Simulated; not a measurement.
Reaction (hydrogenolysis of a B–Br bond): `C[SiH2]BBr` + H₂ → `B[SiH2]C` + HBr

Gas-phase electronic energies from the program, PBE0-D4/def2-TZVP geometries. CCSD(T)/CBS is the MP2 limit (def2-TZVPP, def2-QZVPP) plus CCSD(T) − MP2 in def2-TZVPP, frozen cores. This one scheme is used for every species. Functionals use def2-TZVPP. B3LYP here is the variant with VWN-RPA as its local correlation; programs differ in this. For Br outer-core shells are correlated without core-valence functions, which leaves a few kJ/mol of doubt a bond. Scalar relativity is left out up to krypton. One conformer a species, not always the lowest.

Question: Is it downhill or uphill in electronic energy at CCSD(T)/CBS, and by how much? (An estimate is asked.)

Answer: The calculation gave: Uphill: ΔE = +19.6 kcal/mol.

Question: What do these levels give: ωB97M-V, r2SCAN, PBE0, B3LYP, SCS-MP2/def2-QZVPP, HF/CBS(def2)? (Estimate.)

Answer: Computed: ωB97M-V 18.4, r2SCAN 19.9, PBE0 18.1, B3LYP 16.3, SCS-MP2/def2-QZVPP 19.1, HF/CBS(def2) 12.0 kcal/mol.

Largest T1 diagnostic among the species: 0.011.

In def2-TZVPP, CCSD(T) changes the Hartree–Fock value by +6.4 kcal/mol (the triples alone add +1.6 kcal/mol) and MP2 changes it by +8.7 kcal/mol. The D4 term adds +2.2 kcal/mol with B3LYP and +1.2 kcal/mol with PBE0; it sums over pairs of atoms, weighted by their polarisabilities, and B3LYP, whose exchange is more repulsive, gets the larger term.

Wall times of runs on species here (2 to 10 atoms): PBE0-D4/def2-TZVPP single point (4 runs), 0.05 to 2.5 s each; CCSD(T)/def2-TZVPP single point (4 runs), 0.1 to 68 s each. They ran on 2 to 4 threads of various AMD EPYC, Arm Neoverse and Intel Xeon processors (where recorded). Some hosts were shared, and the program was a development build.
